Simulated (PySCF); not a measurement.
Compound: In(SMe2)F3, C2H6F3InS.
Bonds: In1–S2, In1–F11, In1–F12, In1–F13, S2–C3, S2–C4. Hydrogens: H5, H6, H7 on C3; H8, H9, H10 on C4.

Method: PySCF 2.14.0, PBE0-D3(BJ)/def2-SVP geometry optimisation, gas phase, def2 core potentials past Kr.

**Question.** Give the optimised bond lengths and angles.

**Answer.** 
```
                  bond  length (Å)
                In1–S2       2.627
      In1–F11, In1–F12       1.953
               In1–F13       1.984
          S2–C3, S2–C4       1.813
C3–H5 and 5 like bonds       1.099
```

Bonds in one row agree within 0.01 Å and their mean is given. A selection of angles:
```
      angle  degrees
 S2–In1–F11    107.0
 S2–In1–F12    101.8
 S2–In1–F13     88.1
F11–In1–F12    122.3
F11–In1–F13    116.0
F12–In1–F13    113.8
  In1–S2–C3     95.6
  In1–S2–C4     92.7
   C3–S2–C4    100.5
   S2–C3–H5    108.8
   S2–C3–H7    107.0
   H5–C3–H6    111.8
   H5–C3–H7    110.4
```

Dihedral angles: F11–In1–S2–C3 -70° (synclinal). The mirror-image conformer, all signs reversed, is as good.

In1 (indium bonded to 3 F and S) has angles from 88.1° to 122.3°. Of the pairs four or more bonds apart, H5···F13 is among the closest relative to their van der Waals radii: 2.29 Å, 86 % of the sum of Bondi's values. The F–In distances run from 1.951 Å (In1–F11) to 1.984 Å (In1–F13), a spread of 0.033 Å. S2 (sulfur bonded to 2 C and In) is pyramidal (angles 100.5°, 95.6° and 92.7°, sum 288.8°, 1.01 Å off the plane of its three neighbours).

Point group: near Cs, missed by 0.33 Å at most; the miss may be what the optimiser left on a soft mode. Stationary, but not proved a minimum.

Run time: the PBE0-D3(BJ)/def2-SVP geometry optimisation behind this (13 atoms in its input) took 3.5 min of wall time on one thread of Arm Neoverse V1, with a peak memory of 0.56 GiB. The host was shared with other jobs, which can slow a run.
